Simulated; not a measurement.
Problem. These are the eigenvalues of the occupied orbitals of an atom or ion with whole-number occupations (hartree). Method: non-relativistic Kohn-Sham, LDA (Slater exchange, Perdew-Wang correlation), spin-unpolarised, spherical densities, point nucleus; computed with a radial shooting solver on a logarithmic mesh with Libxc functionals.

orbital  eigenvalue
1s        -3223.854
2s        -627.6849
2p        -609.1701
3s        -220.2423
3p        -211.6447
3d        -195.8965
4s        -107.9162
4p        -104.0624

Which element is it, and in what charge state? The configuration may be excited.

Solution. Z = 85, astatine, charge +50: At50+ in [Ar] 3d10 4s2 4p5. The list shows which subshells hold electrons but not how many an open one holds; the 1s level, -3223.9 hartree, gives Z - s = 80.3 by -(Z - s)^2/2, which with screening narrows Z to a few neighbours, and the depths of the outer levels then fix element, charge and occupations together.

Timing: the run behind this needed 0.08 s on one thread (processor not recorded).
